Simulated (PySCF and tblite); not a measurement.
The numbers below are computed, except where a source is named.
System: C₅H₁₁NO, numbered as in [CH3:1][N:2]1[CH2:3][CH2:4][O:5][CH2:6][CH2:7]1.

Geometries: GFN2-xTB; energies: BHandHLYP/pcSseg-1 + D3(BJ); zero-point and thermal terms from GFN2-xTB harmonic modes (soft modes blended into free rotors). Rates follow Eyring's equation with the number of equivalent paths and no tunnelling. Programs: tblite and PySCF.

Q: How high is the barrier to the pyramidal inversion at N2, through which structure does it pass, and what rate follows at 298 K?

A: The electronic barrier is 8.5 kcal/mol and ΔG‡(298 K) 7.5 kcal/mol, over a C1 saddle with an imaginary mode of 246i cm⁻¹ (GFN2-xTB). With 2 equivalent paths, k is 4.2×10⁷ s⁻¹, a mean lifetime of the start of 24 ns against this motion. The end lies 4.4 kcal/mol above the start in free energy.

Time and hardware: the calculation behind this (18 atoms in its input) took 57 s on one thread of Arm Neoverse V2, with a peak memory of 0.97 GiB. The host was shared with other jobs, which can slow a run.
